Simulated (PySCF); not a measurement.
Here is a job for PySCF.
```python
from pyscf import gto, scf, dft, solvent

mol = gto.Mole()
mol.atom = '''
    I    -0.000000   -0.000000   -1.584197
    I     0.000000    0.000000    1.584197
'''
mol.basis = 'def2-svpd'
mol.ecp = {'I': 'def2-svpd'}
mol.charge = 0
mol.spin = 2
mol.verbose = 4
mol.build()

mf = dft.UKS(mol)
mf.xc = 'pbe0'
mf = mf.PCM()
mf.with_solvent.method = 'IEF-PCM'
mf.with_solvent.eps = 32.613
mf.kernel()
```

Task: Estimate the nuclear repulsion energy that PBE0/def2-SVPD, IEF-PCM(methanol) in PySCF returns for this input.

Result: 104.3859 Eh

Task: Estimate the HOMO energy that PBE0/def2-SVPD, IEF-PCM(methanol) returns for this input.

Result: -7.15 eV

Task: What <S^2> does PBE0/def2-SVPD, IEF-PCM(methanol) give?

Result: 2.006

These values belong to triplet I2 (`mol.spin = 2`) at a stretched bond. This is an excited state: the ground state of I2 is a closed-shell singlet.
